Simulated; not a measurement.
Stepwise reaction of `C[CH2][Ga]([F])[F]` with water, as a gas-phase model of exchange steps in deposition or etching. ΔE in kJ/mol; ΔG adds harmonic PBE0-D4 terms to CCSD(T)/CBS, at 1 bar.

Calculated with an electronic-structure code (gas phase, PBE0-D4/def2-TZVP geometries, no zero-point term in ΔE). CBS: MP2 limit from def2 TZ/QZ plus the TZ coupled-cluster correction, frozen cores. This one scheme is used for every species. DFT in def2-TZVPP. B3LYP here is the variant with VWN-RPA as its local correlation; programs differ in this. For Ga outer-core shells are correlated without core-valence functions, which leaves a few kJ/mol of doubt a bond. Scalar relativity is left out up to krypton. Each species was taken in one conformer, which may not be the lowest.

```csv
step,reaction,PBE-D4,B3LYP-D4,ωB97M-V,CCSD(T)/CBS,ΔG(500 K)
2,`C[CH2][Ga]([OH])[F]` + H₂O → `C[CH2][Ga]([OH])[OH]` + H–F,30.8,32.4,32.5,26.4,26.8
```

Problem. Give the row of step 1, `C[CH2][Ga]([F])[F]` + H₂O → `C[CH2][Ga]([OH])[F]` + H–F. (Best estimate.)

Solution. Computed: 
```tsv
step	reaction	PBE-D4	B3LYP-D4	ωB97M-V	CCSD(T)/CBS	ΔG(500 K)
1	`C[CH2][Ga]([F])[F]` + H₂O → `C[CH2][Ga]([OH])[F]` + H–F	34.1	36.4	35.9	29.3	33.8
```

Problem. By hand: ΔE of the 2 steps together at CCSD(T)/CBS.

Solution. (29.3) + (26.4) = 55.7 kJ/mol, or 27.9 kJ/mol a step.

In ΔE the steps differ by no more than 2.9 kJ/mol. All are uphill at CCSD(T)/CBS. ΔG lies between 26.8 and 33.8 kJ/mol a step. PBE-D4 differs from CCSD(T)/CBS by 4.4 to 4.8 kJ/mol a step. Isolated molecules leave out the surface, adducts and barriers. Largest T1 diagnostic: 0.013.

Wall times of runs on species here (2 to 12 atoms): PBE-D4/def2-TZVPP single point (5 runs), 0.2 to 2.9 s each; B3LYP-D4/def2-TZVPP single point (5 runs), 0.25 to 6 s each; PBE0-D4/def2-TZVP relaxation (5 runs), 0.76 s to 3 min each; CCSD(T)/def2-TZVPP single point (5 runs), 0.25 s to 5.4 min each. They ran on 2 to 4 threads of Arm Neoverse V1 or Arm Neoverse V2 (where recorded). Some hosts were shared with other jobs. The program was a development build.
